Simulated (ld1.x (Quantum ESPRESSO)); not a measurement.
## Pseudopotential generation for Pt: PAW, PBE, scalar-relativistic.

ld1.x (Quantum ESPRESSO) 7.5 input, shortened:

```
&input
   title='Pt', zed=78., rel=1, dft='PBE', iswitch=3,
   config='[Xe] 4f14 5d9 5f-2 6s1 6p0'
 /
 &inputp
   pseudotype=3, lpaw=.true., tm=.true., lloc=-1, rcloc=1.50,
   nlcc=.true., new_core_ps=.true., rcore=0.95,
   which_augfun='BESSEL', rmatch_augfun=0.55
 /
8
6S  1  0   1.00   0.00  0.80  1.05  0.0
6S  1  0   0.00   1.15  0.80  1.05  0.0
5P  2  1   6.00   0.00  1.45  1.80  0.0
6P  3  1   0.00   0.00  1.45  1.80  0.0
5D  3  2   9.00   0.00  2.15  2.40  0.0
5D  3  2   0.00   2.25  2.15  2.40  0.0
5F  4  3  -2.00  -0.10  1.55  2.10  0.0
5F  4  3  -2.00   0.85  1.55  2.10  0.0
 &test
   configts(1)='5p6 5d9 6s1 6p0'
 /
```

Question: Does this generation succeed?

Answer: No. ld1.x (Quantum ESPRESSO) 7.5 stopped with "run_pseudo: Errors in PS-KS equation": the pseudo-atom solver did not find the valence states with the expected number of nodes, which is the usual sign of a ghost state. The 6s radius of 1.05 bohr lies inside the outermost node of the all-electron wave at 1.14 bohr. Before that it printed "Warning: n=1, l=0 expected 0 nodes, found 1".

Time and hardware: the calculation behind this lasted 1.1 s of wall time on one thread (processor not recorded).
